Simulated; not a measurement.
Input (CCSDT(Q)/aug-cc-pVDZ):

Input:
```yaml
crystal:
  periodic: [false, false, false]
  atoms:
    - {symbol: B, position_ang: [-1.14843013, -0.20711146, -0.57074051]}
    - {symbol: H, position_ang: [-2.11309867, -0.00850657, 0.29779315]}
    - {symbol: H, position_ang: [-1.98906154, 0.74003706, -0.22342433]}
    - {symbol: H, position_ang: [-1.35046174, -0.84431374, -1.53393370]}
    - {symbol: O, position_ang: [1.23993208, 0.13546234, 0.48961728]}
    - {symbol: C, position_ang: [0.21255265, 0.01077363, 0.06605486]}
basis:
  gaussian:
    orbitals: aug-cc-pVDZ
total_charge: 1
magnetization: {spin_polarized: true, initial_magnetization: 1}
correlation: {method: ccsdt_q, electrons: outside_noble_gas}
```

Output:

```
Functional definition: HF
integrals: 0.27 GiB planned
1494 factors; integrals over basis functions are off by at most 2.1e-7 eV
mean field: 0.29 GiB planned
mean field evaluation 1: about -3771.3463 eV, gradient 3.4e1 eV
mean field evaluation 2: about -3771.3486 eV, gradient 3.4e1 eV
mean field evaluation 4: about -3776.7512 eV, gradient 4.0e0 eV
mean field evaluation 8: about -3776.9355 eV, gradient 1.5e-1 eV
mean field evaluation 16: about -3776.7493 eV, gradient 4.0e0 eV
mean field evaluation 32: about -3773.5607 eV, gradient 3.7e0 eV
mean field evaluation 64: about -3772.7910 eV, gradient 9.2e-2 eV
mean field -3776.93734695 eV, -138.7998874005 hartree, gradient 5.1e-6 eV, S^2 0.773033; 2 other end points of the search recorded, 0 dependent functions left out
3 core orbitals not correlated
reference -3776.93734695 eV, -138.7998874005 hartree; 8, 7 occupied and 85, 86 virtual orbitals, 1494 factors
second order -10.83079057 eV of doubles, -0.00000000 eV of singles
coupled cluster: 6.25 GiB planned
cycle   1  -10.89524501 eV  change   -6.4e-2 eV  update   1.2e-1
cycle   2  -11.48989041 eV  change   -5.9e-1 eV  update   6.8e-2
cycle   3  -11.90390012 eV  change   -4.1e-1 eV  update   2.6e-2
cycle   4  -11.89443734 eV  change    9.5e-3 eV  update   9.1e-3
cycle   5  -11.88166898 eV  change    1.3e-2 eV  update   4.8e-3
cycle   6  -11.88510682 eV  change   -3.4e-3 eV  update   2.0e-3
cycle   7  -11.88764961 eV  change   -2.5e-3 eV  update   9.6e-4
cycle   8  -11.88709234 eV  change    5.6e-4 eV  update   3.8e-4
cycle   9  -11.88676249 eV  change    3.3e-4 eV  update   2.1e-4
cycle  10  -11.88695909 eV  change   -2.0e-4 eV  update   1.0e-4
cycle  11  -11.88683342 eV  change    1.3e-4 eV  update   6.0e-5
cycle  12  -11.88687560 eV  change   -4.2e-5 eV  update   3.6e-5
cycle  13  -11.88690364 eV  change   -2.8e-5 eV  update   1.5e-5
cycle  14  -11.88691257 eV  change   -8.9e-6 eV  update   7.2e-6
cycle  15  -11.88691234 eV  change    2.3e-7 eV  update   3.5e-6
cycle  16  -11.88691563 eV  change   -3.3e-6 eV  update   1.5e-6
cycle  17  -11.88691577 eV  change   -1.4e-7 eV  update   7.5e-7
perturbative correction -0.04053136 eV, -0.0014895001 hartree
Total energy: -3788.86479409 eV, -139.2382129979 hartree
```
